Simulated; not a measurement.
A set of 12 reactions (ligand exchange), with CCSD(T)/CBS values in kJ/mol:

| reaction | ΔE |
| --- | --- |
| `CB(N)C[SiH3]` + NH₃ → `CB(N)N` + `C[SiH3]` | -73.7 |
| `N[SiH2][O][SnH3]` + `N[Si](O)(F)F` → `N[SiH2]O[Si](N)(F)F` + `[OH][SnH3]` | 3.2 |
| `[SiH3]B[CH2][InH2]` + `C[SeH]` → `C[Se]B[SiH3]` + `[CH3][InH2]` | -34.5 |
| `[CH3][AlH][I]` + `C#CO` → `C#C[O][AlH][CH3]` + HI | 2.5 |
| `O=C1OC1[SiH3]` + `OB(O)[TeH]` → `OB(O)[Te][SiH3]` + `O=C1CO1` | -72.9 |
| `[NH2][Al]([F])[O][SiH3]` + HBr → `[NH2][Al]([F])[Br]` + `O[SiH3]` | -2.6 |
| `F[SiH2][CH](F)[SnH3]` + `CCS` → `CC[S][SnH3]` + `FC[SiH2]F` | -82.0 |
| `[SiH3][BH][GaH2]` + `OCF` → `FCOB[SiH3]` + `[GaH3]` | -122.7 |
| `O[Si](O)(O)F` + `O[SiH2]S` → `O[SiH2]S[Si](O)(O)O` + H–F | 81.0 |
| `[SiH3][SiH]1O[SiH2][SiH2]1` + `CB(C)N` → `CB(C)N[SiH3]` + `O1[SiH2][SiH2][SiH2]1` | -36.5 |
| `BB(O)S` + `N[SiH](F)F` → `BN[SiH](F)F` + `OBS` | -159.6 |
| `C[SiH](F)BS` + CH₃OH → `COBS` + `C[SiH2]F` | -141.6 |

Gas-phase electronic energies from the program, PBE0-D4/def2-TZVP geometries. CBS: MP2 limit from def2 TZ/QZ plus the TZ coupled-cluster correction, frozen cores. This one scheme is used for every species. DFT in def2-TZVPP. B3LYP here is the variant with VWN-RPA as its local correlation; programs differ in this. def2 core potentials past Kr. For Br, Ga, I, In, Se, Sn, Te outer-core shells are correlated without core-valence functions, which leaves a few kJ/mol of doubt a bond. Scalar relativity is left out up to krypton. Each species was taken in one conformer, which may not be the lowest.

(1) Give the mean, mean absolute and largest difference (level minus CCSD(T)/CBS, kJ/mol) for: PBE-D4, B3LYP-D4, ωB97M-V, B2PLYP, PBE, r2SCAN, HF/def2-TZVPP, MP2/def2-TZVPP, SCS-MP2/def2-TZVPP, CCSD/def2-TZVPP, HF/def2-QZVPP, SCS-MP2/def2-QZVPP, HF/CBS(def2), CCSD/CBS(def2). (An estimate is asked.)

The largest T1 diagnostic in the set is 0.017, for `O=C1CO1` (customary mark 0.02).

CCSD(T)/CBS is a level of theory with its own doubt, and the functionals carry their triple-zeta basis error, so these figures describe this set and don't rank the functionals.

## Answers

(1) The calculation gave: 
```json
{"level": "PBE-D4", "mean": "1.4", "mean absolute": "6.6", "largest": "22.3"}
{"level": "B3LYP-D4", "mean": "-2.6", "mean absolute": "4.8", "largest": "-11.5"}
{"level": "ωB97M-V", "mean": "-2.2", "mean absolute": "3.2", "largest": "-10.8"}
{"level": "B2PLYP", "mean": "-2.7", "mean absolute": "6.4", "largest": "14.8"}
{"level": "PBE", "mean": "2.0", "mean absolute": "5.7", "largest": "22.5"}
{"level": "r2SCAN", "mean": "-0.3", "mean absolute": "3.1", "largest": "7.9"}
{"level": "HF/def2-TZVPP", "mean": "-5.3", "mean absolute": "14.3", "largest": "45.6"}
{"level": "MP2/def2-TZVPP", "mean": "-3.5", "mean absolute": "3.9", "largest": "-8.9"}
{"level": "SCS-MP2/def2-TZVPP", "mean": "-3.1", "mean absolute": "5.9", "largest": "-10.8"}
{"level": "CCSD/def2-TZVPP", "mean": "-0.5", "mean absolute": "4.8", "largest": "12.1"}
{"level": "HF/def2-QZVPP", "mean": "-5.4", "mean absolute": "15.3", "largest": "48.5"}
{"level": "SCS-MP2/def2-QZVPP", "mean": "-2.9", "mean absolute": "4.8", "largest": "-9.9"}
{"level": "HF/CBS(def2)", "mean": "-5.4", "mean absolute": "15.5", "largest": "48.8"}
{"level": "CCSD/CBS(def2)", "mean": "0.0", "mean absolute": "2.0", "largest": "8.4"}
```

Wall-clock times of runs on species here (2 to 15 atoms): PBE-D4/def2-TZVPP single point (48 runs), 0.2 to 7 s each on 2 to 4 threads, plus one NVIDIA H100 GPU for 2 of the runs; B3LYP-D4/def2-TZVPP single point (48 runs), 0.25 to 9 s each on 2 to 4 threads, plus one NVIDIA H100 GPU for 2 of the runs; wB97M-V/def2-TZVPP single point (48 runs), 0.55 to 20 s each on 2 to 4 threads, plus one NVIDIA H100 GPU for 2 of the runs; CCSD(T)/def2-QZVPP single point (9 runs), 0.75 s to 1.9 min each on 2 to 4 threads, plus one NVIDIA H100 GPU for one of the runs; PBE0-D4/def2-TZVP relaxation (48 runs), 0.76 s to 2.5 min each on 2 to 4 threads, plus one NVIDIA H100 GPU for 3 of the runs; PBE0-D4/def2-TZVP vibrational analysis (42 runs), 1.2 s to 4.8 min each on 2 to 4 threads. They ran on various AMD EPYC, Arm Neoverse and Intel Xeon processors (where recorded). Some hosts and some GPUs were shared, and the program was a development build.
